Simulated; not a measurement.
Tl, configuration [Hg] 6p1.

All-electron calculation, Dirac Kohn-Sham, revPBE, spin-unpolarised, spherical densities, point nucleus; open shells fill j = l - 1/2 first. Program: a radial shooting solver on a logarithmic mesh with Libxc functionals.

Energy parts (eV):
| part | energy |
|---|---|
| total | -552099.69 |
| kinetic | 640053.00 |
| electron-nucleus | -1395461.60 |
| Hartree | 213713.51 |
| exchange-correlation | -10404.60 |

Orbitals (lengths in bohr, moments of r in powers of bohr; <r^-3> diverges for s and p1/2; r(90%) holds 90 % of the orbital's charge):
| orbital | occ. | eigenvalue (eV) | r(90%) | <1/r> | <r^-3> |
|---|---|---|---|---|---|
| 1s1/2 | 2 | -85491.82 | 0.0299 | 99.56 | - |
| 2s1/2 | 2 | -15207.90 | 0.107 | 24.56 | - |
| 2p1/2 | 2 | -14594.68 | 0.0934 | 24.49 | - |
| 2p3/2 | 4 | -12528.78 | 0.105 | 19.69 | 22400 |
| 3s1/2 | 2 | -3629.091 | 0.261 | 9.007 | - |
| 3p1/2 | 2 | -3353.334 | 0.252 | 8.913 | - |
| 3p3/2 | 4 | -2894.023 | 0.275 | 7.658 | 5261 |
| 3d3/2 | 4 | -2440.558 | 0.248 | 7.557 | 921.9 |
| 3d5/2 | 6 | -2342.496 | 0.254 | 7.276 | 756.6 |
| 4s1/2 | 2 | -809.5336 | 0.562 | 3.819 | - |
| 4p1/2 | 2 | -690.8352 | 0.571 | 3.708 | - |
| 4p3/2 | 4 | -579.1873 | 0.620 | 3.274 | 1284 |
| 4d3/2 | 4 | -385.9019 | 0.646 | 3.075 | 203.3 |
| 4d5/2 | 6 | -365.0761 | 0.662 | 2.976 | 163.0 |
| 4f5/2 | 6 | -115.6073 | 0.740 | 2.625 | 35.23 |
| 4f7/2 | 8 | -111.0090 | 0.751 | 2.587 | 33.40 |
| 5s1/2 | 2 | -130.0119 | 1.25 | 1.571 | - |
| 5p1/2 | 2 | -90.2444 | 1.36 | 1.445 | - |
| 5p3/2 | 4 | -70.0536 | 1.50 | 1.285 | 228.0 |
| 5d3/2 | 4 | -16.2182 | 2.09 | 0.9724 | 22.13 |
| 5d5/2 | 6 | -14.0276 | 2.19 | 0.9314 | 17.05 |
| 6s1/2 | 2 | -9.0462 | 3.71 | 0.5149 | - |
| 6p1/2 | 1 | -2.7551 | 5.50 | 0.3701 | - |
| 6p3/2 | 0 | -1.7739 | 6.75 | 0.3060 | 9.726 |

The highest occupied level is 6p1/2 at -2.755 eV. Summed over all electrons, <r^2> = 68.35 bohr^2, which gives a Langevin (diamagnetic) susceptibility term of -54.1 x 10^-6 cm^3/mol.

Run on one thread of a shared host, so times are rough (Arm Neoverse N1): 0.31 s of CPU time, 0.31 s wall, 15 iterations on 2728 mesh points.
